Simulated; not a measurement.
Question: Coherent X-ray form factor from a spherical all-electron density. Calculated with a radial shooting solver on a logarithmic mesh with Libxc functionals: scalar-relativistic Kohn-Sham, PBE, spin-polarised, spherical densities, point nucleus.

| sin(theta)/lambda (1/angstrom) | f0 (electrons) |
|---|---|
| 0.05 | 97.812 |
| 0.1 | 94.668 |
| 0.15 | 90.383 |
| 0.2 | 85.594 |
| 0.25 | 80.697 |
| 0.3 | 75.946 |
| 0.4 | 67.420 |
| 0.5 | 60.394 |
| 0.6 | 54.633 |
| 0.8 | 45.735 |
| 1 | 39.160 |
| 1.25 | 32.914 |
| 1.5 | 27.891 |
| 2 | 20.254 |

The species is in the configuration that NIST lists as its ground one. Which atom or ion scatters so?

Answer: The fermium ion Fm+, [Rn] 5f12 7s1. Extrapolating in s^2 from the first two rows gives f0(0) = 98.9, near the electron count 99; among species with that count, the fall with angle is slower the higher Z, and the table is that of Z = 100; from so few rows the species is fixed only to a neighbour or two.

The run behind this needed 0.55 s of wall time on one thread (processor not recorded).
